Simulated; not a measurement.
Q: The radon ion Rn44+, 42 electrons, occupied as [Kr] 4d6. All-electron calculation, scalar-relativistic Kohn-Sham, LDA (Slater exchange, VWN5 correlation), spin-polarised, spherical densities, finite nucleus; open shells are filled with parallel spins first (spin-orbit coupling, left out, can overturn this in heavy ions); Fermi nuclear charge, rms radius 5.6915 fm. Program: a radial shooting solver on a logarithmic mesh with Libxc functionals. Some entries of the table are withheld. Estimate them.

orbital  occ.  eigenvalue (eV)  r(max) (bohr)
1s up       1        -100537.1       0.009136
1s down     1        -100536.9       0.009136
2s up       1        -20000.73        0.05346
2s down     1        -19995.52        0.05346
2p up       3        -17287.07        0.04491
2p down     3        -17282.57        0.04491
3s up       1        -6417.526         0.1503
3s down     1        -6413.996         0.1503
3p up       3        -5646.631         0.1512
3p down     3        -5642.861         0.1512
3d up       5        -4920.216         0.1230
3d down     5        -4915.446         0.1231
4s up       1        -2851.388         0.3231
4s down     1        -2839.835         0.3230
4p up       3        -2571.786         0.3371
4p down     3        -2560.450         0.3371
4d up       5        -2285.990         0.3320
4d down     1        -2274.598         0.3320
5s up       0        -1594.282            (1)
5s down     0        -1588.724            (2)
5p up       0        -1469.653         0.6167
5p down     0        -1464.590         0.6180

A: 
(1) 5s up r(max) (bohr): 0.5869
(2) 5s down r(max) (bohr): 0.5879

The calculation behind this took 0.19 s of wall time on one thread (processor not recorded).
